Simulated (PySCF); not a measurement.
The aim was a calculation of IIn, charge +1, doublet, at a GFN2-xTB geometry (such geometries of metal compounds can be far from the true shape) (a state made from the parent by changing its charge; the spin is typed, not shown lowest) (core potentials on I, In) with HF/def2-SVP (PySCF).

Input for PySCF:
```python
from pyscf import gto, scf

mol = gto.M(
    atom='''
In   -0.00000000   -0.00000000   -1.69320062
I     0.00000000    0.00000000   -0.71561686
''',
    basis='def2-svp',
    ecp={'I': 'def2-svp', 'In': 'def2-svp'},
    charge=1,
    spin=1,
    verbose=4,
)

mf = scf.UHF(mol)
mf.kernel()
```

Output, abridged:

```
PySCF version 2.14.0

[INPUT] verbose = 4
[INPUT] num. atoms = 2
[INPUT] num. electrons = 45
[INPUT] charge = 1
[INPUT] spin (= nelec alpha-beta = 2S) = 1
[INPUT] symmetry False subgroup None
[INPUT] Mole.unit = angstrom
[INPUT] Symbol           X                Y                Z      unit          X                Y                Z       unit  Magmom
[INPUT]  1 In     0.000000000000   0.000000000000  -1.693200620000 AA    0.000000000000   0.000000000000  -3.199685445744 Bohr   0.0
[INPUT]  2 I      0.000000000000   0.000000000000  -0.715616860000 AA    0.000000000000   0.000000000000  -1.352319875521 Bohr   0.0

nuclear repulsion = 284.188472743246
number of shells = 20
number of NR pGTOs = 122
number of NR cGTOs = 52
basis = def2-svp
ecp = {'I': 'def2-svp', 'In': 'def2-svp'}

******** <class 'pyscf.scf.uhf.UHF'> ********
method = UHF
initial guess = minao
damping factor = 0
level_shift factor = 0
DIIS = <class 'pyscf.scf.diis.CDIIS'>
diis_start_cycle = 1
diis_space = 8
diis_damp = 0
SCF conv_tol = 1e-09
SCF conv_tol_grad = None
SCF max_cycles = 50
direct_scf = True
direct_scf_tol = 1e-13
number electrons alpha = 23  beta = 22
Set gradient conv threshold to 3.16228e-05
init E= -430.429827332277

cycle= 1 E= -470.252801759229  delta_E= -39.8  |g|= 1.69  |ddm|= 26.5
cycle= 2 E= -471.147176679815  delta_E= -0.894  |g|=  0.6  |ddm|= 24.1
cycle= 3 E= -471.246483307233  delta_E= -0.0993  |g|= 0.0417  |ddm|= 1.71
cycle= 4 E= -471.248538708955  delta_E= -0.00206  |g|= 0.0121  |ddm|= 0.743
cycle= 5 E= -471.248863333522  delta_E= -0.000325  |g|= 0.00324  |ddm|= 0.201
cycle= 6 E= -471.248899594985  delta_E= -3.63e-05  |g|= 0.00147  |ddm|= 0.0604
cycle= 7 E= -471.248908936271  delta_E= -9.34e-06  |g|= 0.000571  |ddm|= 0.0479
cycle= 8 E= -471.248910471843  delta_E= -1.54e-06  |g|= 0.000153  |ddm|= 0.0316
cycle= 9 E= -471.248910553412  delta_E= -8.16e-08  |g|= 3.06e-05  |ddm|= 0.00849
cycle= 10 E= -471.248910555625  delta_E= -2.21e-09  |g|= 6.78e-06  |ddm|= 0.00059
cycle= 11 E= -471.24891055572  delta_E= -9.46e-11  |g|= 1.93e-06  |ddm|= 7.36e-05
Extra cycle  E= -471.248910555726  delta_E= -6.14e-12  |g|= 9.87e-07  |ddm|= 1.15e-05
converged SCF energy = -471.248910555726  <S^2> = 0.75605202  2S+1 = 2.0060429
```

**Question.** Why isn't this the intended calculation, and what should change?

**Answer.** Atom 2 was placed far too close to atom 1. The run ends without an error, but with the wrong result: -471.24891 Eh against -485.65897 Eh for the correct input (14.41 Eh). Signs: nuclear repulsion 284.19 Eh in place of 85.26 Eh; <S^2> 0.76 in place of 0.79. Mend: move it back to a bonding distance.
```diff
-I     0.00000000    0.00000000   -0.71561686
+I     0.00000000    0.00000000    1.56541190
 ''',
```
